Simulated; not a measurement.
Pa XLVII, configuration [Kr] 4d9. All-electron calculation, scalar-relativistic Kohn-Sham, BLYP, spin-polarised, spherical densities, point nucleus; open shells are filled with parallel spins first (spin-orbit coupling, left out, can overturn this in heavy ions). Program: a radial shooting solver on a logarithmic mesh with Libxc functionals.

Normalised radial functions P(r) = r R(r), r in bohr:

```
   r/bohr * 4s down (the largest magnitude, 2.15, reaches the edge; | marks zero)
 0.001179                             |   *
  0.00134                             |    *
 0.001523                             |    *
 0.001731                             |    *
 0.001967                             |     *
 0.002236                             |     *
 0.002541                             |     *
 0.002888                             |      *
 0.003256                             |      *
 0.003701                             |      *
 0.004207                             |       *
 0.004781                             |       *
 0.005434                             |       *
 0.006176                             |       *
 0.007019                             |      *
 0.007978                             |      *
 0.009067                             |     *
  0.01022                             |    *
  0.01162                             |   *
  0.01321                             |  *
  0.01501                             |*
  0.01706                            *|
  0.01939                         *   |
  0.02204                       *     |
  0.02504                     *       |
  0.02846                   *         |
  0.03209                  *          |
  0.03648                 *           |
  0.04146                  *          |
  0.04712                   *         |
  0.05355                      *      |
  0.06086                          *  |
  0.06917                             | *
  0.07862                             |       *
  0.08936                             |            *
   0.1007                             |               *
   0.1145                             |                *
   0.1301                             |              *
   0.1479                             |         *
   0.1681                             | *
   0.1911                      *      |
   0.2172             *               |
   0.2468      *                      |
   0.2805  *                          |
   0.3163  *                          |
   0.3595     *                       |
   0.4086          *                  |
   0.4643                *            |
   0.5278                     *       |
   0.5998                         *   |
   0.6817                           * |
   0.7748                            *|
   0.8806                             *
   0.9929                             *
    1.128                             *
    1.283                             *
    1.458                             *
    1.657                             *
```

4s down: eigenvalue -3226.2 eV, 3 radial nodes at r = 0.0157, 0.0652, 0.174 bohr, <r> = 0.306 bohr, 90 % of the charge inside 0.433 bohr.

Run time: the run behind this took 0.33 s (wall time) on one thread of Intel Xeon Platinum 8259CL. The host was shared, so the time is rough.
